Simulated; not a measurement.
The numbers below are computed, except where a source is named.
Exchange energies: the exact (Fock) value of the Kohn-Sham orbitals and density-functional approximations, as 100 (|E| - |E exact|)/|E exact|, negative where the magnitude is too small. Species: N [He] 2s2 2p3; Og [Rn] 5f14 6d10 7s2 7p6; Mo41+ 1s1; Pa18+ [Xe] 4f14 5d5. Level of theory: non-relativistic Kohn-Sham, PBE, spin-polarised, spherical densities, point nucleus (a radial shooting solver on a logarithmic mesh with Libxc functionals). Every spin shell is full or empty, so the densities are truly spherical. Functionals are evaluated on that one density, not self-consistently.

functional              N        Og     Mo41+     Pa18+
exact (hartree)  -6.57138  -645.760  -13.1187  -410.897
LDA                -10.54     -3.22    -14.22     -3.74
B88                 +0.03     +0.01     -0.87     +0.01
PBE                 -0.63     -0.36     -2.09     -0.40
PW91                -0.25     0.00     -1.79     -0.02
PW86                +0.81     -0.54     -0.35     -0.48
SOGGA               -4.45     -1.57     -6.55     -1.81
B86b                +0.13     -0.07     -1.14     -0.07
G96                 +0.04     +0.45     -0.40     +0.42
APBE                +0.76     +0.14     -0.56     +0.17
TPSS                +0.51     -0.54     +0.01     -0.50
Tao-Mo              +0.44     -0.85     +0.01     -0.88

Timing: 4 timed runs behind this took 0.04 to 0.29 s of wall time each, on one thread (processor not recorded).
